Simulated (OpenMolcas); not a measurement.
**Mo4+: moving the ligands**

Mo4+ with 6 ligands (cyanide (C-bound)) in octahedral coordination (Oh) at 2.03 Å. A charge of +0.333 e stands 2.8 Å behind each ligand. Ligand basis ANO-RCC-VDZP.

- Program: OpenMolcas
- Method: SS-CASPT2, IPEA 0.25 Eh, imaginary shift 0.1 Eh (closed shells correlated: 4s 4p and the ligand valence shells)
- Basis: ANO-RCC-VDZP [6s5p3d1f]
- Scalar Hamiltonian: DKH2, point nucleus
- Active space: 2 electrons in 5 orbitals (4d)
- State averaging: 2S+1 = 3 even, 10 roots; 2S+1 = 1 even, 15 roots
- Spin-orbit coupling: RASSI with atomic mean-field integrals over the reference wave functions

Runs around this geometry, states (labels of O, the rotations of Oh). Energies in cm-1 above the lowest state or level, χT in cm3 K/mol; under a threefold ground state the first gap can be a small split of the lowest multiplet, not the spin-orbit step.

| R (Å) | Ground state | First state of that spin | First gap with spin-orbit (degeneracies) | χT at 300 K | First state of another spin |
| --- | --- | --- | --- | --- | --- |
| 1.99 | 3T1 | 3T2 63350 | 3 (2, 3) | 0.520 | 2S+1 = 1: 4490 |
| 2.03 | 3T1 | 3T2 58650 | 5 (2, 3) | 0.504 | 1T2 4790 |
| 2.12 | 3T1 | 3T2 49310 | 9 (2, 3) | 0.471 | 1T2 5470 |

Taking the first state of the same spin as R^-n, n = -ln(49310 / 63350) / ln(2.12 / 1.99) = 4.0 between the shortest and longest distance.

Roots that are degenerate in the reference are averaged as groups; the widest CASPT2 spread within a group is 580 cm-1 (the 3-fold group of multiplicity 3 near 63400 cm-1 above the lowest state of its run, R = 2.03). Shifts and gaps below about the spread of the groups concerned are not significant. Over all roots computed the reference weight is 0.53 to 0.54 in R = 1.99, 0.53 to 0.54 in R = 2.03, 0.54 to 0.55 in R = 2.12; a low but even weight reflects the number of correlated electrons. An orbital triplet at a regular site is open to Jahn-Teller coupling, which can distort the site and quench the lowest spin-orbit gaps and is left out. Ligand-to-metal charge-transfer states are missing. With cyanide B can be far above the real value. With no ligand orbital active B as a rule stays too high, so bands that hang on it stand too high and its fall with covalency is understated. With one d shell and no ligand orbital active, 10Dq can be off by a tenth or more. No π* orbital is active, which lowers the field, and the bond length is a model value, so 10Dq can be off either way by tens of per cent, and charge-transfer states below the high d-d states are missing. The least metal-like active orbital is 67 % on the metal (Löwdin) and no ligand orbital is active, so the numbers are rough (holds for R = 1.99). The least metal-like active orbital is 68 % on the metal (Löwdin) and no ligand orbital is active, so the numbers are rough (holds for R = 2.03). The least metal-like active orbital is 70 % on the metal (Löwdin) and no ligand orbital is active, so the numbers are rough (holds for R = 2.12). No measured value stands beside these numbers; the geometry is a model, was not optimised and need not be the one that this ion takes.

A state without a sure symmetry label is named by its multiplicity alone.

Time and hardware: 3 timed runs behind this (inputs of 13 atoms) needed 3.8 to 4.8 min of wall time each, on one thread of Arm Neoverse V1 or Arm Neoverse V2. Launch command: `OMP_NUM_THREADS=1 MOLCAS_MEM=2457 MOLCAS_PROJECT=a pymolcas a.inp > a.log`. The hosts were shared with other jobs.
